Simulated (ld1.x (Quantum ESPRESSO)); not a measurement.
**Plane-wave convergence, TM potential for tantalum (Ta)**

ld1.x (Quantum ESPRESSO) 7.5 input, shortened:

```
&input
   title='Ta', zed=73., rel=1, dft='PBE', iswitch=3,
   config='[Xe] 4f14 5d3 6s1 6p0'
 /
 &inputp
   pseudotype=2, tm=.true., lloc=2,
   nlcc=.true., rcore=0.60
 /
4
6S  1  0   1.00   0.00  2.90  2.90  0.0
6P  2  1   0.00   0.00  1.45  1.45  0.0
4F  4  3  14.00   0.00  1.05  1.05  0.0
5D  3  2   3.00   0.00  2.30  2.30  0.0
 &test
   configts(1)='4f14 5d3 6s1 6p0'
 /
```

The pseudo-atom Hamiltonian at the reference potential is diagonalised in spherical Bessel functions j_l(qr) that vanish at 20 bohr, with q² up to the cutoff. All-electron valence levels (Ry): 6s -0.8540, 6p -0.4860, 4f -2.3451, 5d -0.7707.

Problem. How do the lowest levels (Ry) of each channel move with the cutoff, and are there ghosts?

Solution.

```tsv
cutoff (Ry)	s #1	s #2	s #3	p #1	p #2	p #3	f #1	f #2	d #1	Σ f·Δε (mRy)
8	-2.2279	-0.8488	-0.2373	-2.8640	-0.4284	-0.1322	-0.0656	0.0245	-0.5483	32574.7
15	-3.3159	-0.8537	-0.2373	-3.3613	-0.4995	-0.1501	-0.0658	0.0241	-0.7141	32070.1
25	-3.4521	-0.8539	-0.2374	-3.4149	-0.5155	-0.1542	-0.0658	0.0239	-0.7679	31907.8
35	-3.4527	-0.8540	-0.2374	-3.4162	-0.5160	-0.1543	-0.0658	0.0239	-0.7706	31899.5
50	-3.4533	-0.8540	-0.2374	-3.4178	-0.5170	-0.1547	-0.0658	0.0239	-0.7707	31899.3
70	-3.4534	-0.8540	-0.2374	-3.4289	-0.5222	-0.1564	-0.0658	0.0239	-0.7707	31899.0
100	-3.4534	-0.8540	-0.2374	-3.4668	-0.5852	-0.1942	-0.0659	0.0237	-0.7707	31898.3
140	-3.4534	-0.8540	-0.2374	-3.5050	-1.1735	-0.4437	-0.0663	0.0224	-0.7707	31892.6
180	-3.4534	-0.8540	-0.2374	-3.5899	-2.1372	-0.4829	-0.9912	-0.0650	-0.7707	18943.7
260	-3.4534	-0.8540	-0.2374	-3.6191	-2.3034	-0.4857	-2.2729	-0.0654	-0.7707	1000.0
400	-3.4534	-0.8540	-0.2374	-3.6217	-2.3166	-0.4859	-2.3443	-0.0654	-0.7707	0.0
```

Result: ghost states, extra bound levels that the all-electron valence spectrum of the same l lacks: p at -49.3 eV, s at -47.0 eV, p at -31.5 eV (a true bound ghost makes a file unfit for plane-wave use); 10 mRy is reached at over 300 Ry and 1 mRy at over 300 Ry.

2 of 7 tests not solved or not reliable.

Cost: the run behind this took 3.8 s (wall time) on one thread (processor not recorded).
